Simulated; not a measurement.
Cost and result up the ladder for FeCpCl(CO)(phosphinine) (C11H10ClFeOP) (25 atoms). Total charge 0; singlet. Geometry: PBE-D4/def2-SVP.

```xyz
25

Fe    1.4372   -0.1713   -0.1161
C     1.5353    1.5293    1.0627
C     2.7485    1.3491    0.3200
C     3.3380    0.0921    0.7067
C     2.4811   -0.4911    1.6982
C     1.3836    0.3841    1.9336
H     0.8724    2.4018    1.0075
H     3.1545    2.0497   -0.4209
H     4.2556   -0.3518    0.3044
H     2.6003   -1.4925    2.1285
H     0.5554    0.2023    2.6296
Cl    1.4277   -2.4499   -0.4170
C     1.6883    0.0180   -1.8298
O     1.8828    0.1590   -2.9694
P    -0.7027   -0.2317   -0.3150
C    -1.8920    0.8680    0.3118
C    -3.2653    0.7061    0.0816
C    -3.8174   -0.3313   -0.6880
C    -3.0300   -1.3242   -1.2996
C    -1.6367   -1.3915   -1.2055
H    -1.5451    1.7171    0.9211
H    -3.9517    1.4436    0.5307
H    -4.9096   -0.3687   -0.8169
H    -3.5422   -2.1062   -1.8853
H    -1.0682   -2.2098   -1.6727
```

The program on 6 threads of Intel Xeon on a shared host. Times are rough, and most runs start from the orbitals of an earlier one. No level here is sound enough to serve as a yardstick. Binding counts from free atoms at the same level (Fe quintet, C triplet, H doublet, Cl doublet, O triplet, P quartet; other spins of the atoms weren't run), without zero-point energy or a counterpoise term.

The 6-31G sets use Cartesian d functions. B3LYP takes the VWN-RPA correlation.

Run but left out: HF/STO-3G, HF/6-31G (restricted singlet, unstable in another Hartree–Fock run and untested here); MP2/def2-SVP (restricted singlet, unstable towards broken spin symmetry).

```
                            level  functions  wall time
                  PBE-D4/def2-SVP        285       10 s
                   B3LYP-D4/6-31G        183       12 s
                 PBE0-D4/def2-SVP        285       22 s
                 PBE-D4/def2-TZVP        551       23 s
r2SCAN-D4/def2-TZVP (with forces)        551       49 s
                PBE0-D4/def2-TZVP        551       62 s
```

Estimate what each level gives for the binding energy per atom (eV).


| level | binding energy per atom (eV) | remarks |
| --- | --- | --- |
| PBE-D4/def2-SVP | 5.10 | – |
| B3LYP-D4/6-31G | 4.60 | restricted SCF unstable in HF |
| PBE0-D4/def2-SVP | 4.89 | restricted SCF unstable in HF |
| PBE-D4/def2-TZVP | 5.02 | restricted SCF unstable in HF |
| r2SCAN-D4/def2-TZVP (with forces) | 4.85 | restricted SCF unstable in HF |
| PBE0-D4/def2-TZVP | 4.83 | restricted SCF unstable in HF |
